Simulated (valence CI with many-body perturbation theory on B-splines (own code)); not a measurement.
## Level structure of Rn XXII

Computed by relativistic CI+MBPT: five valence electrons over a frozen Dirac-Fock core [Kr] 4d10 4f14, radial functions for each j: 11 s, 11 p, 10 d, 8 f, 5 g, 2 h, with the one-electron correlation potential Σ1, the two-electron term Σ2, the three-electron term Σ3, Breit, model QED; selected CI, second order for the rest, scaled by the run's own slope (own B-spline code, finite nucleus).

No measured spectrum was set against this ion. As an estimate, levels hold to about 250 cm⁻¹ or 0.2 % of their energy and the worst to 1 %, as in measured heavy ions of charge 2 to 7; those with d or f electrons hold less well. The list stops below the first excitations out of the core.

Levels 1 to 6 of 6, with energies above the lowest level, (5s^2 5p1/2^2 5p3/2) J=3/2. "Leading %" is the weight of the configuration and term that name the level; weights of strongly mixed levels are sums over their largest components and can fall short. In the jj column 3d3/2^4 stands for four electrons in 3d with j = 3/2.

| No. | Configuration | Term | J | E (cm⁻¹) | Leading % | Leading jj | Second component |
| --- | --- | --- | --- | --- | --- | --- | --- |
| 1 | 5s2 5p3 | 2P° | 3/2 | 0 | 46 | 5s^2 5p1/2^2 5p3/2 (99 %) | 27 % 5s2 5p3 4S° |
| 2 | 5s2 5p3 | 4S° | 3/2 | 309970 | 54 | 5s^2 5p1/2 5p3/2^2 (99 %) | 45 % 5s2 5p3 2D° |
| 3 | 5s2 5p3 | 2D° | 5/2 | 333040 | 99 | 5s^2 5p1/2 5p3/2^2 (99 %) |  |
| 4 | 5s2 5p3 | 2P° | 1/2 | 362260 | 99 | 5s^2 5p1/2 5p3/2^2 (99 %) |  |
| 5 | 5s2 5p3 | 2P° | 3/2 | 676790 | 53 | 5s^2 5p3/2^3 (98 %) | 28 % 5s2 5p3 2D° |
| 6 | 5s2 5p2 5d | 2D | 3/2 | 677960 | 36 | 5s^2 5p1/2^2 5d3/2 (95 %) | 34 % 5s2 5p2 5d 4F |

The ionisation energy to 5s2 5p2 3P_0 of the next ion comes out as 560 eV (NIST: 580 ± 30 eV (theoretical)). All 6 levels together are meant to be complete up to 723570 cm⁻¹.

Run time: a run of the calculation behind this took 2.3 min on one thread of Arm Neoverse V1. The host was shared with other jobs, which can slow a run.
